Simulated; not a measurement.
`O=[C](S)[GaH2]` and `[CH3][AlH][C](=O)S` differ in one atom or group.

PBE0-D4/def2-TZVP geometries, multiplicity 1. Each molecule was computed in one conformer, which needn't be the lowest.

Scalar relativity is left out up to krypton.

```json
{"property": "HOMO–LUMO gap (PBE0/def2-TZVPP) / eV", "`O=[C](S)[GaH2]`": "4.21"}
{"property": "HOMO energy (B3LYP/def2-TZVPP) / eV", "`O=[C](S)[GaH2]`": "-6.66"}
{"property": "HOMO–LUMO gap (ωB97M-V/def2-TZVPP) / eV", "`O=[C](S)[GaH2]`": "8.15"}
{"property": "LUMO energy (PBE/def2-TZVPP) / eV", "`O=[C](S)[GaH2]`": "-3.46"}
{"property": "HOMO energy (ωB97M-V/def2-TZVPP) / eV", "`O=[C](S)[GaH2]`": "-8.99"}
{"property": "size of the dipole moment (B3LYP/def2-TZVPP) / D", "`O=[C](S)[GaH2]`": "2.85"}
```

Question: Give the same properties after the change, and the shifts. (An estimate is asked.)

Answer: Computed: 
| property | `[CH3][AlH][C](=O)S` | shift |
| --- | --- | --- |
| HOMO–LUMO gap (PBE0/def2-TZVPP) / eV | 4.45 | 0.24 |
| HOMO energy (B3LYP/def2-TZVPP) / eV | -6.50 | 0.16 |
| HOMO–LUMO gap (ωB97M-V/def2-TZVPP) / eV | 8.40 | 0.25 |
| LUMO energy (PBE/def2-TZVPP) / eV | -3.07 | 0.39 |
| HOMO energy (ωB97M-V/def2-TZVPP) / eV | -8.86 | 0.13 |
| size of the dipole moment (B3LYP/def2-TZVPP) / D | 3.64 | 0.79 |

With PBE0 the HOMO rises by 0.16 eV and the LUMO rises by 0.40 eV, so the gap widens by about 0.24 eV. PBE moves the HOMO by 0.19 eV and ωB97M-V by 0.13 eV. Dipoles are sizes alone; their direction can turn.

B3LYP here is the variant with VWN-RPA as its local correlation; programs differ in this.

Wall times of runs on species here (7 to 10 atoms): PBE0-D4/def2-TZVPP single point (2 runs), 1.5 to 3.1 s each; B97M-V/def2-TZVPP single point, 3.1 s; wB97M-V/def2-TZVPP single point (2 runs), 5.5 to 12 s each; PBE0-D4/def2-TZVP vibrational analysis, 40 s; PBE0-D4/def2-TZVP relaxation (2 runs), 15 to 93 s each. They ran on 4 threads of Arm Neoverse V1 (where recorded). Some hosts were shared, so the times are rough. The program was a development build.
